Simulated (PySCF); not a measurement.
# Vertical excitation energies

Species: C₆H₉PS.
InChI=1S/C6H9PS/c1-2-6-4-3-5-7(6)8/h3-5,7H,2H2,1H3

The calculation used TDDFT wB97X-D/def2-SVPD, vertical, gas phase, core orbitals frozen in the response (PySCF 2.14.0, density-fitted response routines). The structure is a single GFN2-xTB conformer in the gas phase; no vibrational or solvent corrections. Torsions of this conformer, `[CH3:1][CH2:2][C:3]1=[CH:4][CH:5]=[CH:6][P@H:7]1=[S:8]`: C1–C2–C3–C4 141°.

```json
{"state": "S1", "E (eV)": "3.65", "λ (nm)": "339.5", "f": "0.0026", "main configurations (H = HOMO, L = LUMO)": "H→L (97%)"}
{"state": "S2", "E (eV)": "3.92", "λ (nm)": "316.1", "f": "0.012", "main configurations (H = HOMO, L = LUMO)": "H-1→L (97%)"}
{"state": "S3", "E (eV)": "4.47", "λ (nm)": "277.5", "f": "0.068", "main configurations (H = HOMO, L = LUMO)": "H-2→L (97%)"}
{"state": "S4", "E (eV)": "5.95", "λ (nm)": "208.4", "f": "0.0026", "main configurations (H = HOMO, L = LUMO)": "H→L+1 (61%), H→L+2 (13%)"}
{"state": "S5", "E (eV)": "6.09", "λ (nm)": "203.6", "f": "0.0075", "main configurations (H = HOMO, L = LUMO)": "H-1→L+1 (36%), H-1→L+2 (19%), H-1→L+3 (12%)"}
{"state": "S6", "E (eV)": "6.21", "λ (nm)": "199.6", "f": "0.0053", "main configurations (H = HOMO, L = LUMO)": "H-1→L+3 (48%), H-1→L+1 (15%), H→L+3 (15%)"}
{"state": "S7", "E (eV)": "6.46", "λ (nm)": "191.9", "f": "0.066", "main configurations (H = HOMO, L = LUMO)": "H→L+3 (52%), H-1→L+1 (12%)"}
{"state": "S8", "E (eV)": "6.65", "λ (nm)": "186.3", "f": "0.011", "main configurations (H = HOMO, L = LUMO)": "H-3→L (58%), H-2→L+3 (12%)"}
```

Triplets (Tamm–Dancoff): T1 2.60 eV, H-2→L (58%), H→L (37%); T2 3.68 eV, H-1→L (75%), H→L (14%); T3 3.72 eV, H→L (45%), H-2→L (29%), H-1→L (21%).

The lowest singlet lies at 3.65 eV (339 nm, ultraviolet) and is very weak; its leading configuration is HOMO→LUMO (97%). The largest oscillator strength of a single state is 0.068. Löwdin shares by element: HOMO sulfur 62%, carbon 15% or more, phosphorus 10%; LUMO carbon 69% or more (atoms not listed hold the other 31%). Of the 8 states listed, 4 reach f = 0.01 and none stays under 0.0005. The listed states span 3.00 eV, and the widest gap between neighbours is 1.48 eV (S3 to S4). Weighted by f, the mean energy of these states is 5.45 eV. The window holds the lowest 8 singlets.

Time: 79 s (grids of density and orbitals included); peak memory 1.1 GiB. Hardware: Arm Neoverse V1, one thread, shared host with 32 logical CPUs at a one-minute load of 11.
